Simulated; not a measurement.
Ru3C12O12⁻, that is Ru3(CO)12 D3h with one electron more. Charge -1, multiplicity 2. Geometry PBE-D4/def2-SVP, that of the neutral singlet; atoms count from 1.

```xyz
27

Ru    0.646    0.324    1.499
C     1.781    1.663    0.671
O     2.515    2.487    0.323
C     0.050    1.587    2.788
O    -0.295    2.350    3.589
C     2.156   -0.482    2.326
O     3.072   -0.959    2.851
C    -0.522   -1.033    2.250
O    -1.153   -1.805    2.837
Ru    0.693   -1.160   -0.972
C     2.211   -2.244   -0.609
O     3.134   -2.916   -0.410
C     0.150   -1.714   -2.707
O    -0.161   -2.069   -3.765
C     1.826    0.218   -1.736
O     2.564    0.924   -2.282
C    -0.477   -2.478   -0.157
O    -1.104   -3.369    0.234
Ru   -1.338    0.837   -0.527
C    -2.307    2.197    0.381
O    -2.914    3.028    0.914
C    -2.456   -0.533    0.276
O    -3.245   -1.265    0.702
C    -2.260    0.656   -2.180
O    -2.839    0.564   -3.179
C    -0.152    2.163   -1.303
O     0.424    3.028   -1.812
```

In the def2 sets Ru takes a core potential; there is no spin–orbit coupling. Single mean-field runs in def2-TZVP are fitted with def2-universal-jkfit.

(1) Estimate the Mulliken populations from the PBE0/def2-TZVP orbitals of the program.

(2) Where does the spin sit?

(3) And the Mayer bond orders between bonded heavy atoms (over 0.3)?

Answers

(1) 
```csv
atom,charge (e),spin (α − β),d electrons
Ru1,0.36,0.22,6.56
C2,-0.07,0.01,–
O3,-0.12,0.01,–
C4,0.00,0.04,–
O5,-0.15,0.01,–
C6,0.00,0.04,–
O7,-0.15,0.01,–
C8,-0.07,0.01,–
O9,-0.12,0.01,–
Ru10,0.36,0.22,6.56
C11,0.00,0.04,–
O12,-0.15,0.01,–
C13,0.00,0.04,–
O14,-0.15,0.01,–
C15,-0.07,0.01,–
O16,-0.12,0.01,–
C17,-0.07,0.01,–
O18,-0.12,0.01,–
Ru19,0.36,0.22,6.56
C20,0.00,0.04,–
O21,-0.15,0.01,–
C22,-0.07,0.01,–
O23,-0.12,0.01,–
C24,0.00,0.04,–
O25,-0.15,0.01,–
C26,-0.07,0.01,–
O27,-0.12,0.01,–
```
Mulliken values and Mayer orders depend strongly on the basis.

(2) Summed by element: Ru 0.65, C 0.28, O 0.07, of 1 unpaired in all. Largest on single atoms: Ru19 0.22, Ru10 0.22, Ru1 0.22.

(3) Ru1–C2 0.96 (1.94 Å); Ru1–C4 1.13 (1.90 Å); Ru1–C6 1.13 (1.90 Å); Ru1–C8 0.96 (1.94 Å); Ru1–Ru10 0.34 (2.88 Å); Ru1–Ru19 0.34 (2.88 Å); Ru10–C11 1.13 (1.90 Å); Ru10–C13 1.13 (1.90 Å); Ru10–C15 0.96 (1.94 Å); Ru10–C17 0.96 (1.94 Å); Ru10–Ru19 0.34 (2.88 Å); Ru19–C20 1.13 (1.90 Å); Ru19–C22 0.96 (1.94 Å); Ru19–C24 1.13 (1.90 Å); Ru19–C26 0.96 (1.94 Å); C2–O3 2.20 (1.16 Å); C4–O5 2.16 (1.16 Å); C6–O7 2.16 (1.16 Å); C8–O9 2.20 (1.16 Å); C11–O12 2.16 (1.16 Å); C13–O14 2.16 (1.16 Å); C15–O16 2.20 (1.16 Å); C17–O18 2.20 (1.16 Å); C20–O21 2.16 (1.16 Å); C22–O23 2.20 (1.16 Å); C24–O25 2.16 (1.16 Å); C26–O27 2.20 (1.16 Å).
